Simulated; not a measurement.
Ionisation ladder of thulium, from Tm LXVII to Tm LXIX. Each ion is in the ground configuration listed by NIST, and IE = E(next ion) - E(this ion), with E = 0 for the bare nucleus. Calculated with a radial shooting solver on a logarithmic mesh with Libxc functionals: scalar-relativistic Kohn-Sham, exchange-only LDA, spin-polarised, spherical densities, point nucleus; open shells are filled with parallel spins first (spin-orbit coupling, left out, can overturn this in heavy ions).

[
 {"species": "Tm LXVII", "configuration": "[He] 2s1", "E (hartree)": "-5672.6741", "IE, Delta-SCF (eV)": "16833.6", "-e(HOMO) (eV)": "16718.2", "HOMO": "2s up", "IE, NIST (eV)": "16814.3", "kind": "theory", "error (eV)": "+19.2"},
 {"species": "Tm LXVIII", "configuration": "[He]", "E (hartree)": "-5054.0524", "IE, Delta-SCF (eV)": "68114", "-e(HOMO) (eV)": "67655", "HOMO": "1s", "IE, NIST (eV)": "67965.3", "kind": "theory", "error (eV)": "+148.8"},
 {"species": "Tm LXIX", "configuration": "1s1", "E (hartree)": "-2550.9074", "IE, Delta-SCF (eV)": "69414", "-e(HOMO) (eV)": "68949", "HOMO": "1s up", "IE, NIST (eV)": "69387.5", "kind": "theory", "error (eV)": "+26.3"}
]

Reference values: NIST Atomic Spectra Database (exp. = measured, semi-emp. = semi-empirical, theory = theoretical value adopted there). The ionisation energy per charge of the ion left behind rises most, in proportion, at Tm LXVIII ([He]), from 251.25 to 1001.7 eV. Nuclear size, the Breit interaction and QED, all absent here, shift the 1s and 2s values of heavy ions.

Run times: 3 timed runs behind this took 0.03 to 0.04 s of wall time each, on one thread (processor not recorded).
